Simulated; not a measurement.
Bk LXI, configuration [Kr] 5s1 (not the ground configuration).

All-electron calculation, scalar-relativistic Kohn-Sham, PBEsol, spin-polarised, spherical densities, finite nucleus; open shells are filled with parallel spins first (spin-orbit coupling, left out, can overturn this in heavy ions); Fermi nuclear charge, rms radius 5.82 fm (estimated from 0.836 A^(1/3) + 0.57 fm). Program: a radial shooting solver on a logarithmic mesh with Libxc functionals.

Energy parts (Ry):
part                        energy
total                  -58135.8106
kinetic                 71081.0898
electron-nucleus      -138508.6590
Hartree                 10024.7383
exchange-correlation     -732.9798

Orbitals (lengths in bohr, moments of r in powers of bohr; <r^-3> diverges for s and p1/2; r(max) is where P^2 peaks):
| orbital | occ. | eigenvalue (Ry) | r(max) | <r^-3> |
|---|---|---|---|---|
| 1s up | 1 | -9964.549 | 0.007363 | - |
| 1s down | 1 | -9964.482 | 0.007363 | - |
| 2s up | 1 | -2112.919 | 0.04444 | - |
| 2s down | 1 | -2112.879 | 0.04444 | - |
| 2p up | 3 | -1770.423 | 0.03856 | 59780 |
| 2p down | 3 | -1770.385 | 0.03856 | 59780 |
| 3s up | 1 | -725.8384 | 0.1254 | - |
| 3s down | 1 | -725.7898 | 0.1254 | - |
| 3p up | 3 | -630.8936 | 0.1291 | 15360 |
| 3p down | 3 | -630.8428 | 0.1291 | 15370 |
| 3d up | 5 | -557.8420 | 0.1054 | 1632 |
| 3d down | 5 | -557.7950 | 0.1054 | 1632 |
| 4s up | 1 | -344.9322 | 0.2657 | - |
| 4s down | 1 | -344.8106 | 0.2657 | - |
| 4p up | 3 | -309.8716 | 0.2808 | 5353 |
| 4p down | 3 | -309.7301 | 0.2808 | 5359 |
| 4d up | 0 | -280.7960 | 0.2750 | 565.2 |
| 4d down | 0 | -280.6478 | 0.2750 | 566.0 |
| 5s up | 1 | -200.4486 | 0.4712 | - |
| 5s down | 0 | -199.9168 | 0.4710 | - |
| 5p up | 0 | -184.2518 | 0.4987 | 2435 |
| 5p down | 0 | -183.7162 | 0.4986 | 2435 |

The highest occupied level is 5s up at -2727.2 eV. The configuration is held as typed, so some empty levels lie below it. Spin moment in Bohr magnetons: 1. Summed over all electrons, <r^2> = 1.329 bohr^2, which gives a Langevin (diamagnetic) susceptibility term of -1.05 x 10^-6 cm^3/mol. The density falls to 0.001 e/bohr^3 at r = 0.95 bohr.

The calculation behind this took 0.26 s on one thread (processor not recorded).
